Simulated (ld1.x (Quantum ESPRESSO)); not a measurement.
Plane-wave convergence, TM potential for astatine

ld1.x (Quantum ESPRESSO) 7.5 input, shortened:

```
&input
   title='At', zed=85., rel=1, dft='PBE', iswitch=3,
   config='[Xe] 4f14 5d10 6s2 6p4.5 6d-2'
 /
 &inputp
   pseudotype=2, tm=.true., lloc=2,
   nlcc=.false.
 /
3
6S  1  0   2.00   0.00  1.40  1.40  0.0
6P  2  1   4.50   0.00  1.90  1.90  0.0
6D  3  2  -2.00   0.40  1.85  1.85  0.0
 &test
   configts(1)='6s2 6p4.5'
 /
```

The pseudo-atom Hamiltonian at the reference potential is diagonalised in spherical Bessel functions j_l(qr) that vanish at 20 bohr, with q² up to the cutoff. All-electron valence levels (Ry): 6s -1.7267, 6p -0.7681.

Q: How do the lowest levels (Ry) of each channel move with the cutoff, and are there ghosts?

A:

```tsv
cutoff (Ry)	s #1	s #2	s #3	p #1	p #2	d #1	f #1	Σ f·Δε (mRy)
8	-13.6272	-1.2453	-0.1793	-0.7455	-0.0873	-0.0750	0.0343	1071.0
15	-40.2970	-1.4008	-0.1859	-0.7705	-0.0895	-0.0800	0.0343	660.6
30	-57.9972	-1.6640	-0.2089	-6.6346	-0.7678	-0.0813	0.0343	133.0
45	-60.7694	-1.7191	-0.2125	-14.8436	-0.7684	-0.0819	0.0343	20.1
70	-64.1460	-1.7235	-0.2144	-20.1810	-0.7690	-0.0819	0.0343	8.9
100	-64.3317	-1.7252	-0.2159	-21.8597	-0.7690	-0.0824	0.0343	5.3
160	-64.3817	-1.7270	-0.2167	-21.9866	-0.7690	-0.0826	0.0343	1.6
230	-64.3902	-1.7276	-0.2168	-21.9923	-0.7690	-0.0826	0.0343	0.3
400	-64.3908	-1.7278	-0.2168	-21.9933	-0.7690	-0.0826	0.0343	0.0
```

Result: ghost states, extra bound levels that the all-electron valence spectrum of the same l lacks: s at -876.1 eV, p at -299.2 eV (a true bound ghost makes a file unfit for plane-wave use); 10 mRy is reached at 70 Ry and 1 mRy at 180 Ry.

Timing: the run behind this took 1.4 s of wall time on one thread (processor not recorded).
